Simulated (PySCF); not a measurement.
# A survey of ¹⁵N NMR shifts

A single conformation, gas phase, averaged over atoms made equivalent by symmetry, fast rotation or ring inversion, relativity neglected. σ from GIAO-PBE0/pcSseg-1; GFN2-xTB structure; PySCF 2.14.

Shieldings were converted by a linear fit to measured shifts: ¹⁵N (scatter 6.3 ppm rms vs CH3NO2, solution or neat liquid). A few per cent of atoms miss by over 2 rms, more outside the fitted compound classes.

Question: Give the ¹⁵N shifts of `COc1nnncc1F`, `O=C=N[SiH]1CCCCC1`, `Cc1nsnc1C1CC1`, `C=NC`, `NC(F)(F)F`, `CSc1cnncc1C`, `C=N[Si@H]1[SiH2]C[SiH2]N1[SiH3]`.

Answer: 
```csv
compound,environment,δ (ppm)
[CH3:1][O:2][c:3]1[n:4][n:5][n:6][cH:7][c:8]1[F:9],N5: pyridine-type ring nitrogen,87.0
[CH3:1][O:2][c:3]1[n:4][n:5][n:6][cH:7][c:8]1[F:9],N6: pyridine-type ring nitrogen,-1.9
[CH3:1][O:2][c:3]1[n:4][n:5][n:6][cH:7][c:8]1[F:9],N4: pyridine-type ring nitrogen,-30.1
O=C=N[SiH]1CCCCC1,heterocumulene nitrogen,-353.4
[CH3:1][c:2]1[n:3][s:4][n:5][c:6]1[CH:7]1[CH2:8][CH2:9]1,N3: pyridine-type nitrogen of an azole,-34.9
[CH3:1][c:2]1[n:3][s:4][n:5][c:6]1[CH:7]1[CH2:8][CH2:9]1,N5: pyridine-type nitrogen of an azole,-51.1
C=NC,imine nitrogen,-17.1
NC(F)(F)F,amine nitrogen,-334.5
[CH3:1][S:2][c:3]1[cH:4][n:5][n:6][cH:7][c:8]1[CH3:9],N5: pyridine-type ring nitrogen,22.7
[CH3:1][S:2][c:3]1[cH:4][n:5][n:6][cH:7][c:8]1[CH3:9],N6: pyridine-type ring nitrogen,12.4
[CH2:1]=[N:2][Si@H:3]1[SiH2:4][CH2:5][SiH2:6][N:7]1[SiH3:8],N2: imine nitrogen,3.9
[CH2:1]=[N:2][Si@H:3]1[SiH2:4][CH2:5][SiH2:6][N:7]1[SiH3:8],"N7: nitrogen bonded to 3 Si, in a 5-membered ring",-370.4
```

Cost: 7 timed runs behind this (PBE0/pcSseg-1 NMR shielding; inputs of 7 to 20 atoms) took 3.6 s to 3.2 min of wall time each (median 29 s), on one thread of various Arm Neoverse and Intel Xeon processors (where recorded). Some hosts were shared, so the times are rough.
